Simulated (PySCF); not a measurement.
# `InChI=1S/C4H5I/c5-4-1-3(4)2-4/h3H,1-2H2/t3-,4-`: shieldings with and without spin–orbit coupling

Mapped SMILES: `[I:1][C@:2]12[CH2:3][C@H:4]1[CH2:5]2`; H(Xn) means a hydrogen on atom n. Ha(C5) is cis to C3 on the ring; Ha(C3) is cis to C5 on the ring; Hb(C5) is trans to C3 on the ring; Hb(C3) is trans to C5 on the ring.

[PySCF integrals, density fitting: GIAO shieldings; PBE0/pcJ-1 (dyall-v2z on I), isolated molecule, finite nuclei, structure from PBE0-D3(BJ)/def2-SVP]

Equivalent atoms are averaged.

Isotropic shieldings, without relativity:
```
        atoms  σ (ppm)
           I1     3874
           C2    165.8
        C3/C5    143.5
           C4    176.2
Ha(C3)/Ha(C5)    30.42
Hb(C3)/Hb(C5)    29.88
        H(C4)    29.64
```

Problem. Give the shieldings of the two-component calculation and the changes.

Solution. 
```json
{"atoms": "I1", "place against the nearest atom past Zn": "itself", "scalar change": "-37", "spin change": "+1315", "σ, full (ppm)": "5152"}
{"atoms": "C2", "place against the nearest atom past Zn": "bonded", "scalar change": "-6.0", "spin change": "+48.8", "σ, full (ppm)": "208.6"}
{"atoms": "C3/C5", "place against the nearest atom past Zn": "2 bonds away", "scalar change": "-0.3", "spin change": "+0.7", "σ, full (ppm)": "143.8"}
{"atoms": "C4", "place against the nearest atom past Zn": "2 bonds away", "scalar change": "-0.4", "spin change": "+1.0", "σ, full (ppm)": "176.8"}
{"atoms": "Ha(C3)/Ha(C5)", "place against the nearest atom past Zn": "3 bonds away", "scalar change": "-0.01", "spin change": "0.00", "σ, full (ppm)": "30.42"}
{"atoms": "Hb(C3)/Hb(C5)", "place against the nearest atom past Zn": "3 bonds away", "scalar change": "-0.06", "spin change": "-0.03", "σ, full (ppm)": "29.80"}
{"atoms": "H(C4)", "place against the nearest atom past Zn": "3 bonds away", "scalar change": "-0.01", "spin change": "+0.24", "σ, full (ppm)": "29.86"}
```

Scalar change: spin-free X2C less non-relativistic. Spin change: spin–orbit X2C less spin-free X2C; at a heavy nucleus it also holds the spin-dependent field terms, which shield all compounds of the element alike (a few ppm at F already). Among H and C the largest spin change is at C2 (bonded): shielded by 48.8 ppm, so its chemical shift falls against a spin-free estimate.

Problem. How much does spin–orbit coupling lower the total energy, and what happens to the HOMO–LUMO gap?

Solution. With screened-nuclear spin–orbit coupling the energy falls by 33.6 eV, nearly all of it in the cores of the heavy atoms; the gap goes from 6.01 to 5.93 eV.

Timing: 3 timed runs behind this (PBE0/pcJ-1 I:dyall-v2z NMR shielding; inputs of 10 atoms) took 94 s to 5.5 min of wall time each, on one thread of Arm Neoverse N1. The hosts were shared, so the times are rough.
